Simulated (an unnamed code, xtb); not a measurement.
Ligand exchange: CH7ClSi2 + CF4 → CH7FSi2 + CClF3

Species: CH7ClSi2 `[SiH3]C[SiH2]Cl`, singlet; CF4 (tetrafluoromethane) `FC(F)(F)F`, singlet; CH7FSi2 `F[SiH2]C[SiH3]`, singlet; CClF3 `FC(F)(F)Cl`, singlet. The partners trade Cl for F: Si–Cl and C–F bonds give way to Si–F and C–Cl.

Shapes, held fixed at every level: PBE0-D4/def2-TZVP. Flexible molecules stand in one conformer, not always the lowest. Programs: unnamed code, xtb 6.7.1. Electronic energies: no zero-point or thermal term.

```tsv
level	kind	ΔE (kJ/mol)	less CCSD(T)/CBS estimate	core time (sum over the molecules)
GFN1-xTB	semi-empirical	-12.4	-18.3	–
HF/def2-TZVPP	Hartree–Fock	+24.6	+18.7	–
PBE-D4/def2-TZVPP	GGA	+7.5	+1.6	30 s
B3LYP-D4/def2-TZVPP	global hybrid	+4.5	-1.4	56 s
PBE0-D4/def2-TZVPP	global hybrid	+16.1	+10.2	38 s
wB97M-V/def2-TZVPP	range-separated hybrid	+9.4	+3.5	2.3 min
CCSD(T)/def2-TZVPP	coupled cluster or CI	+11.0	+5.1	17 min
CCSD(T)/CBS estimate	coupled cluster or CI	+5.9	0.0	21 min
```

The highest level, CCSD(T)/CBS estimate, gives ΔE = +5.9 kJ/mol; the levels span -12.4 to +24.6. They disagree on the sign: 7 of 8 are positive. The column of differences is taken from that level and isn't an error. No measured value is set beside it here. The CBS estimate extrapolates MP2 from def2-TZVPP and def2-QZVPP and adds CCSD(T) − MP2 in the triple-zeta set, cores frozen. Core time is wall time times threads, on shared x86 and Arm servers, and rough.

Cost: 27 of the runs behind this (inputs of 5 to 11 atoms) needed 1 to 4 threads of various Arm Neoverse and Intel Xeon processors (where recorded). Some hosts were shared with other jobs. The unnamed code was a development build.
